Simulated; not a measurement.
Relaxation of [OH2]+ (start shape: bent 150). Method: Hartree-Fock/def2-TZVP, unrestricted.

Input:
```yaml
crystal:
  periodic: [false, false, false]
  atoms:
    - { symbol: O, position_ang: [0.0, 0.0, -0.1691] }
    - { symbol: H, position_ang: [0.9465, 0.0, 0.0845] }
    - { symbol: H, position_ang: [-0.9465, 0.0, 0.0845] }
basis:
  gaussian: { orbitals: def2-TZVP }
hamiltonian:
  xc: hf
total_charge: 1
magnetization:
  spin_polarized: true
  initial_magnetization: 1
relax:
  f_tol: 0.004
  max_steps: 150
  escape_saddle: false
```

Output:

```
[...]
integrals: 0.00 GiB planned
270 factors; their error is unknown
mean field: 0.06 GiB planned
mean field evaluation 1: about -2055.8822 eV, gradient 2.9e1 eV
mean field evaluation 2: about -2057.8352 eV, gradient 1.2e1 eV
mean field evaluation 4: about -2058.2100 eV, gradient 2.6e-1 eV
mean field evaluation 8: about -2058.2416 eV, gradient 3.8e-4 eV
mean field evaluation 16: about -2058.2416 eV, gradient 3.8e-6 eV
mean field evaluation 32: about -2057.5079 eV, gradient 7.5e0 eV
mean field -2058.24160089 eV, -75.6389837065 hartree, gradient 3.8e-6 eV, S^2 0.757633; 3 other end points of the search recorded, 0 dependent functions left out
the calculation of the forces begins
reference -2058.24160089 eV, -75.6389837065 hartree; 5, 4 occupied and 38, 39 virtual orbitals, 270 factors
relax step   1: F+E_penalty+E_count = -2058.24160089 eV  Δ(F+E_penalty+E_count) = +0.000e0 eV  max|allowed force component| = 2.265e0 eV/Å  Δτ_max = 0.0000 Å  (134 SCF iters, accepted)
these checks for a lower state are left out or cut short: starts, cluster_reference, orbital_swaps, neighbouring_geometries, increment
integrals: 0.00 GiB planned
270 factors; their error is unknown
mean field: 0.06 GiB planned
mean field evaluation 64: about -2058.3673 eV, gradient 2.4e-2 eV
mean field -2058.39753064 eV, -75.6447140190 hartree, gradient 3.6e-5 eV, S^2 0.757606; 0 other end points of the search recorded, 0 dependent functions left out
the calculation of the forces begins
reference -2058.39753064 eV, -75.6447140190 hartree; 5, 4 occupied and 38, 39 virtual orbitals, 270 factors
relax step   2: F+E_penalty+E_count = -2058.39753064 eV  Δ(F+E_penalty+E_count) = -1.559e-1 eV  max|allowed force component| = 2.226e0 eV/Å  Δτ_max = 0.0413 Å  (39 SCF iters, accepted)
these checks for a lower state are left out or cut short: starts, cluster_reference, orbital_swaps, neighbouring_geometries, increment
integrals: 0.00 GiB planned
270 factors; their error is unknown
mean field: 0.06 GiB planned
mean field -2058.55080006 eV, -75.6503465664 hartree, gradient 3.6e-5 eV, S^2 0.757559; 0 other end points of the search recorded, 0 dependent functions left out
the calculation of the forces begins
reference -2058.55080006 eV, -75.6503465664 hartree; 5, 4 occupied and 38, 39 virtual orbitals, 270 factors
relax step   3: F+E_penalty+E_count = -2058.55080006 eV  Δ(F+E_penalty+E_count) = -1.533e-1 eV  max|allowed force component| = 1.929e0 eV/Å  Δτ_max = 0.0413 Å  (40 SCF iters, accepted)
these checks for a lower state are left out or cut short: starts, cluster_reference, orbital_swaps, neighbouring_geometries, increment
integrals: 0.00 GiB planned
270 factors; their error is unknown
mean field: 0.06 GiB planned
mean field -2058.63040458 eV, -75.6532719786 hartree, gradient 2.6e-5 eV, S^2 0.758054; 0 other end points of the search recorded, 0 dependent functions left out
the calculation of the forces begins
reference -2058.63040458 eV, -75.6532719786 hartree; 5, 4 occupied and 38, 39 virtual orbitals, 270 factors
relax step   4: F+E_penalty+E_count = -2058.63040458 eV  Δ(F+E_penalty+E_count) = -7.960e-2 eV  max|allowed force component| = 2.794e0 eV/Å  Δτ_max = 0.1959 Å  (41 SCF iters, accepted)
these checks for a lower state are left out or cut short: starts, cluster_reference, orbital_swaps, neighbouring_geometries, increment
integrals: 0.00 GiB planned
270 factors; their error is unknown
mean field: 0.06 GiB planned
mean field evaluation 96: about -2058.7906 eV, gradient 1.4e-5 eV
mean field -2058.79061414 eV, -75.6591595712 hartree, gradient 3.6e-5 eV, S^2 0.757212; 0 other end points of the search recorded, 0 dependent functions left out
the calculation of the forces begins
reference -2058.79061414 eV, -75.6591595712 hartree; 5, 4 occupied and 38, 39 virtual orbitals, 270 factors
relax step   5: F+E_penalty+E_count = -2058.79061414 eV  Δ(F+E_penalty+E_count) = -1.602e-1 eV  max|allowed force component| = 6.865e-1 eV/Å  Δτ_max = 0.0889 Å  (40 SCF iters, accepted)
these checks for a lower state are left out or cut short: starts, cluster_reference, orbital_swaps, neighbouring_geometries, increment
integrals: 0.00 GiB planned
270 factors; their error is unknown
mean field: 0.06 GiB planned
mean field -2058.79730433 eV, -75.6594054313 hartree, gradient 4.0e-5 eV, S^2 0.757445; 0 other end points of the search recorded, 0 dependent functions left out
the calculation of the forces begins
reference -2058.79730433 eV, -75.6594054313 hartree; 5, 4 occupied and 38, 39 virtual orbitals, 270 factors
relax step   6: F+E_penalty+E_count = -2058.79730433 eV  Δ(F+E_penalty+E_count) = -6.690e-3 eV  max|allowed force component| = 7.471e-3 eV/Å  Δτ_max = 0.0083 Å  (44 SCF iters, accepted)
these checks for a lower state are left out or cut short: starts, cluster_reference, orbital_swaps, neighbouring_geometries, increment
integrals: 0.00 GiB planned
270 factors; their error is unknown
mean field: 0.06 GiB planned
mean field -2058.79730638 eV, -75.6594055065 hartree, gradient 4.0e-5 eV, S^2 0.757442; 0 other end points of the search recorded, 0 dependent functions left out
the calculation of the forces begins
reference -2058.79730638 eV, -75.6594055065 hartree; 5, 4 occupied and 38, 39 virtual orbitals, 270 factors
relax step   7: F+E_penalty+E_count = -2058.79730638 eV  Δ(F+E_penalty+E_count) = -2.048e-6 eV  max|allowed force component| = 4.248e-5 eV/Å  Δτ_max = 0.0003 Å  (45 SCF iters, accepted)
integrals: 0.00 GiB planned
270 factors; their error is unknown
mean field: 0.06 GiB planned
mean field evaluation 128: about -2058.7624 eV, gradient 1.3e0 eV
mean field -2058.79730638 eV, -75.6594055065 hartree, gradient 4.0e-5 eV, S^2 0.757442; 1 other end points of the search recorded, 0 dependent functions left out
the calculation of the forces begins
reference -2058.79730638 eV, -75.6594055065 hartree; 5, 4 occupied and 38, 39 virtual orbitals, 270 factors
Total energy: -2058.79730638 eV, -75.6594055065 hartree
Atom 0 at    -0.000000    -0.000000    -0.367079 Å, force     0.000000     0.000000     0.000036 eV/Å
Atom 1 at     0.814178     0.000000     0.183490 Å, force     0.000042    -0.000000    -0.000018 eV/Å
Atom 2 at    -0.814178     0.000000     0.183490 Å, force    -0.000042     0.000000    -0.000018 eV/Å
Dipole moment:     0.000000     0.000000     0.456493 e Å
```

Vibrations at the relaxed geometry, end of the output:

```
the calculation of the forces begins
reference -2058.79728032 eV, -75.6594045489 hartree; 5, 4 occupied and 38, 39 virtual orbitals, 270 factors
these checks for a lower state are left out or cut short: stability, starts, cluster_reference, orbital_swaps, neighbouring_geometries, increment
integrals: 0.00 GiB planned
270 factors; their error is unknown
mean field: 0.06 GiB planned
mean field -2058.79728051 eV, -75.6594045559 hartree, gradient 1.7e-6 eV, S^2 0.757432; 0 other end points of the search recorded, 0 dependent functions left out
the calculation of the forces begins
reference -2058.79728051 eV, -75.6594045559 hartree; 5, 4 occupied and 38, 39 virtual orbitals, 270 factors
Total energy: -2058.79730638 eV, -75.6594055065 hartree
Atom 0 at     0.000000     0.000000    -0.367079 Å, force     0.000000     0.000000     0.000033 eV/Å
Atom 1 at     0.814178     0.000000     0.183490 Å, force     0.000045    -0.000000    -0.000017 eV/Å
Atom 2 at    -0.814178     0.000000     0.183490 Å, force    -0.000045    -0.000000    -0.000017 eV/Å
Dipole moment:    -0.000000     0.000000     0.456492 e Å
Vibrations: 1519.57 3625.65 3669.31 cm⁻¹, zero-point energy 0.546431 eV
```

Outcome: the intended bonds are there, in a shape that is bent, 112°; minimum. <S²> = 0.76. Bonds are judged by distance (1.2 times the sum of covalent radii, 1.32 for bridging hydrogen, 1.5 where pieces are held stiffly; atoms across a flat four-ring of two O, N, S or halogen bridges, and doubly bridged s-block atoms, are not joined).
